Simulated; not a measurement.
Isolated molecules relaxed with PBE0-D4/def2-TZVP; ΔE leaves out vibrations. CBS: MP2 limit from def2 TZ/QZ plus the TZ coupled-cluster correction, frozen cores. This one scheme is used for every species. Functionals use def2-TZVPP. One conformer a species, not always the lowest.

`FCB1N[SiH2]1` + H–F → `FB1N[SiH2]1` + `CF`  (ligand exchange at a B–C bond)

| level | ΔE (kJ/mol) | difference from CCSD(T)/CBS |
| --- | --- | --- |
| r2SCAN-D4 | -125.7 | -8.5 |
| PBE0-D4 | -117.7 | -0.5 |
| ωB97M-V | -122.5 | -5.3 |
| PBE | -120.5 | -3.3 |
| r2SCAN | -126.9 | -9.7 |
| HF/def2-TZVPP | -143.7 | -26.5 |
| CCSD/def2-TZVPP | -123.0 | -5.8 |
| CCSD(T)/def2-TZVPP | -120.6 | -3.4 |
| MP2/def2-QZVPP | -117.6 | -0.4 |
| MP2/CBS(def2) | -116.0 | 1.2 |
| CCSD(T)/CBS | -117.2 | 0 |

Largest T1 diagnostic among the species: 0.014.

In def2-TZVPP, CCSD(T) changes the Hartree–Fock value by +23.2 kJ/mol (the triples alone add +2.4 kJ/mol) and MP2 changes it by +24.4 kJ/mol. The D4 term adds +5.7 kJ/mol with B3LYP and +3.3 kJ/mol with PBE0; it sums over pairs of atoms, weighted by their polarisabilities, and B3LYP, whose exchange is more repulsive, gets the larger term.

B3LYP here is the variant with VWN-RPA as its local correlation; programs differ in this.

CCSD(T)/CBS has its own doubt, a few kJ/mol and more with outer-core shells, so smaller differences from it don't rank the levels.

Wall times of runs on species here (2 to 10 atoms): PBE0-D4/def2-TZVPP single point (4 runs), 0.15 to 2.3 s each; CCSD(T)/def2-TZVPP single point (4 runs), 0.25 to 98 s each. They ran on 2 to 4 threads of Arm Neoverse V1 (where recorded). Some hosts were shared, so the times are rough. The program was a development build.
